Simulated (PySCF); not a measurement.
# At: ionisation energy

At [Xe] 4f14 5d10 6s2 6p5 (2P) → At⁺ [Xe] 4f14 5d10 6s2 6p4 (3P), as a difference of total energies. Calculation: PySCF 2.14, in def2-QZVPPD with the def2 core potential (60 electrons) (8s7p5d4f1g, 91 functions); a scalar-relativistic core potential. Correlated levels: valence: 5s2 5p6 5d10 frozen. The calculations carry no spin-orbit coupling.

```tsv
method	ionisation energy (eV)
UHF	8.972
MP2 (valence)	9.772
SCS-MP2 (valence)	9.791
CCSD (valence)	9.815
CCSD(T) (valence)	9.861
```

Question: How much does correlation contribute at CCSD(T) (valence)?

Answer: 9.861 − (8.972) = 0.889 eV, measured against UHF.

Spin-orbit coupling is strong in these open shells (close to jj coupling). The scalar numbers leave it out and a first-order estimate fails, so it can dominate the gap to the real levels.

Errors of the correlated levels include the incompleteness of this basis and the frozen core.

For comparison: 9.318 eV (measured; NIST Atomic Spectra Database, ionization energies).
